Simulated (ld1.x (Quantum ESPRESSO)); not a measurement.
**An all-electron radial function and its pseudo partner (mendelevium (Md))**

Columns: radius, all-electron u(r) and pseudo u(r) of the 6s shell (level -66.95 eV) of mendelevium in the configuration [Xe] 4f14 5d10 5f12 6s2 6p6 6d1 7s1.75 7p0.25; PBE, scalar-relativistic, TM scheme, ld1.x (Quantum ESPRESSO) 7.5.

| r (bohr) | all-electron | pseudo |
| --- | --- | --- |
| 0.143 | -0.0326 | -0.0612 |
| 0.285 | -0.1372 | -0.1373 |
| 0.428 | 0.5951 | -0.2474 |
| 0.570 | 0.3481 | -0.4079 |
| 0.713 | -0.2967 | -0.6249 |
| 0.855 | -0.8022 | -0.8605 |
| 0.998 | -1.0537 | -1.0399 |
| 1.140 | -1.1005 | -1.0930 |
| 1.283 | -1.0263 | -1.0258 |
| 1.425 | -0.8958 | -0.8958 |
| 1.568 | -0.7481 | -0.7481 |
| 1.710 | -0.6074 | -0.6074 |
| 1.853 | -0.4822 | -0.4822 |
| 1.995 | -0.3775 | -0.3775 |
| 2.138 | -0.2915 | -0.2915 |
| 2.280 | -0.2236 | -0.2236 |
| 2.423 | -0.1699 | -0.1699 |
| 2.565 | -0.1288 | -0.1288 |
| 2.708 | -0.0969 | -0.0969 |
| 2.850 | -0.0728 | -0.0728 |
| 2.992 | -0.0545 | -0.0545 |
| 3.135 | -0.0407 | -0.0407 |
| 3.278 | -0.0303 | -0.0303 |
| 3.420 | -0.0225 | -0.0225 |
| 3.563 | -0.0167 | -0.0167 |
| 3.705 | -0.0124 | -0.0124 |

(1) How many radial nodes do the two functions have?

(2) At about which radius was the pseudo-wave matched?

(3) Is the pseudo-wave norm-conserving?

Results:

(1) The all-electron 6s function has n − l − 1 = 5 (the table is too coarse to show those close to the nucleus); the pseudo-wave has 0, since the states of the same l below it are removed with the core.

(2) 1.45 bohr. The columns agree to 0.0005 from 1.28 bohr on; several derivatives are matched, so the curves merge somewhat inside the radius.

(3) Yes: the TM scheme keeps the norm inside the radius equal to the all-electron one, which fixes the energy derivative of the logarithmic derivative at the level.

The run behind this needed 3.6 s of wall time on one thread (processor not recorded).
